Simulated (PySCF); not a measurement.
Several molecules and their computed UV-vis stick spectra, shuffled. Method: PySCF, TDDFT PBE0/def2-SVPD, vertical, gas phase, core orbitals frozen in the response. Geometries: GFN2-xTB; one conformer of each isolated species. Triplets are in the Tamm–Dancoff approximation.

A. `F[C@H]1CCC=NC1`
B. `C=CC(=C)C=C(C)C`
C. `C=C[C@@H](F)/C=N\C`
D. `C(CC)(=C)[C@@H]1[C@@H]2[C@H]1C2`
E. `CC1=CC=C[C@@H](C)C1`

Lowest singlet levels (six at most, fewer where fewer were computed) with oscillator strengths:

1. 4.75 eV (f 0.005); 6.17 eV (f 0.047); 6.59 eV (f 0.013); 6.66 eV (f 0.158); 7.19 eV (f 0.103); 7.20 eV (f 0.006); T1 3.94 eV
2. 6.29 eV (f 0.033); 6.91 eV (f 0.017); 7.10 eV (f 0.128); 7.21 eV (f 0.097); 7.21 eV (f 0.053); 7.37 eV (f 0.037); T1 4.35 eV
3. 4.90 eV (f 0.002); 6.53 eV (f 0.008); 7.17 eV (f 0.007); 7.39 eV (f 0.009); 7.54 eV (f 0.105); 7.60 eV (f 0.045); T1 4.11 eV
4. 4.72 eV (f 0.161); 5.63 eV (f 0.012); 6.26 eV (f 0.005); 6.41 eV (f 0.007); 6.52 eV (f 0.012); 6.64 eV (f 0.005); T1 2.85 eV
5. 4.91 eV (f 0.093); 5.62 eV (f 0.260); 5.87 eV (f 0.164); 6.22 eV (f 0.006); 6.67 eV (f 0.002); 6.76 eV (f 0.042); T1 3.07 eV

Question: Match each spectrum to its molecule.

Answer: 1 = C, 2 = D, 3 = A, 4 = E, 5 = B.
- A: S1 at 4.90 eV, HOMO→LUMO (98%); Löwdin shares by element: HOMO nitrogen 52%, carbon 28% or more (atoms not listed hold the other 20%); LUMO carbon 42% or more, nitrogen 33%, hydrogen 5% or more (atoms not listed hold the other 20%); HOMO -7.02 and LUMO -0.20 eV.
- B: S1 at 4.91 eV, HOMO→LUMO (59%), HOMO-1→LUMO (39%); Löwdin shares by element: HOMO carbon 64% or more (atoms not listed hold the other 36%); LUMO carbon 75% or more (atoms not listed hold the other 25%); HOMO -6.47 and LUMO -0.86 eV.
- C: S1 at 4.75 eV, HOMO→LUMO (83%), HOMO→LUMO+1 (12%); Löwdin shares by element: HOMO nitrogen 48%, carbon 28% or more (atoms not listed hold the other 24%); LUMO carbon 51% or more, nitrogen 23% (atoms not listed hold the other 26%); HOMO -7.06 and LUMO -0.58 eV.
- D: S1 at 6.29 eV, HOMO→LUMO (80%), HOMO-1→LUMO (18%); Löwdin shares by element: HOMO carbon 63% or more (atoms not listed hold the other 37%); LUMO carbon 58% or more, hydrogen 13% or more (atoms not listed hold the other 29%); HOMO -7.03 and LUMO 0.31 eV.
- E: S1 at 4.72 eV, HOMO→LUMO (98%); Löwdin shares by element: HOMO carbon 75% or more (atoms not listed hold the other 25%); LUMO carbon 73% or more (atoms not listed hold the other 27%); HOMO -5.95 and LUMO -0.55 eV.
A and B have S1 within 0.02 eV of each other; their strongest listed levels stand at 7.54 eV (f 0.105) and 5.62 eV (f 0.260).
A and C have S1 within 0.15 eV of each other; their strongest listed levels stand at 7.54 eV (f 0.105) and 6.66 eV (f 0.158).
C and E have S1 within 0.03 eV of each other; their strongest listed levels stand at 6.66 eV (f 0.158) and 4.72 eV (f 0.161).

Timing: 5 timed runs behind this (TDDFT PBE0/def2-SVPD; inputs of 15 to 20 atoms) took 33 to 58 s of wall time each (median 39 s), on one thread of various AMD EPYC and Arm Neoverse processors (where recorded). Some hosts were shared, so the times are rough.
